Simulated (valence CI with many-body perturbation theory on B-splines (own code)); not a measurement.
## Mt LXXVIII: key properties

Method: valence CI with perturbative core correlation (CI+MBPT): four valence electrons over a frozen Dirac-Fock core [Ar] 3d10, radial functions for each j: 11 s, 11 p, 10 d, 8 f, 5 g, 2 h, with the one-electron correlation potential Σ1, the two-electron term Σ2, the three-electron term Σ3, Breit, model QED; selected CI, second order for the rest, scaled by the run's own slope (own B-spline code, finite nucleus).

The last digits are not significant, and no measured levels were compared; by estimate large intervals hold to a few tenths of a per cent, small ones and those within an open d or f shell to about a per cent. Among the levels kept, up to 590 cm⁻¹ of a level comes from second order outside the variational space, and about a tenth of that is noise between levels of different J, which matters for small intervals.

Levels are named by their leading jj configuration (3d3/2^4 stands for four electrons in 3d with j = 3/2), which in mixed levels can hold well under half, so a name can repeat and another be missing.

Rates and lifetimes use the calculated energies. Strong lines usually hold to 10 to 20 %, long lifetimes can be off by a factor of two.

(1) What is the ground level?

(2) What is the ionisation energy?

(3) Name the longest-lived excited levels whose lifetime is computed, and their main decay.

(4) Where does the other parity begin?

(5) How well does LS coupling describe the low levels?

Answers

(1) (4s^2 4p1/2^2) J=0, composition 67 % 4s²4p² ³P + 33 % 4s²4p² ¹S.

(2) 7037.6 eV; NIST lists 7030 ± 120 eV (theoretical).

(3) (4s^2 4p1/2 4p3/2) J=2 at 811.6 eV lives 1.48 ns, mostly by E2 to (4s^2 4p1/2^2) J=0; (4s^2 4p1/2 4p3/2) J=1 at 804.9 eV lives 353 ps, mostly by M1 to (4s^2 4p1/2^2) J=0.

(4) At (4s 4p1/2^2 4p3/2) J=2, 1006.6 eV.

(5) Among the lowest 20 levels the leading LS term, summed over configurations, holds 54 % on average. For single configurations the figures are 53 % in LS and 99 % in jj coupling. Terms mix most in the J = 2 level at 1467.8 eV, where the leading one holds 26 %.

Time and hardware: the run behind this took 2.8 min on one thread of AMD EPYC 7R43 (Zen 3). The host was shared, so the time is rough.
